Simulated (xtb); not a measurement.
Someone meant to run xtb with GFN2-xTB on C₂H₃, charge +1, singlet, geometry from GFN2-xTB (a state made from the parent by changing its charge), atoms displaced at random by about 0.06 Å a coordinate.

The xtb input:
```
$ xtb mol.xyz --gfn 2 --chrg 1 --uhf 0 --opt --alpb heaxne --json

# file mol.xyz
5

C      0.63499690    -0.04301945     0.04024369
C     -0.60320903     0.11159675    -0.05825644
H      1.66194906    -0.19399192     0.08144392
H     -1.13514756     0.89831173    -0.08719848
H     -1.40448206    -0.63412151     0.08780057
```

The log (banner, timings and long lists left out):

```
   ID    Z sym.   atoms
    1    6 C      1, 2
    2    1 H      3-5

           -------------------------------------------------
          |                Calculation Setup                |
           -------------------------------------------------

########################################################################
[ERROR] Program stopped due to fatal error
-2- Could not setup defaults
-1- solv_model_loadInternalParam: solvent: 'heaxne' is not parametrized
########################################################################
```

**Question.** What went wrong, and how is it mended?

**Answer.** The solvent name is misspelt. The program stops before any SCF cycle: `-1- solv_model_loadInternalParam: solvent: 'heaxne' is not parametrized`. Mend: a solvent from the ALPB list, or none as in the mended run.
```diff
-$ xtb mol.xyz --gfn 2 --chrg 1 --uhf 0 --opt --alpb heaxne --json
+$ xtb mol.xyz --gfn 2 --chrg 1 --uhf 0 --opt --json
```
The mended run converges to -5.20029 Eh.
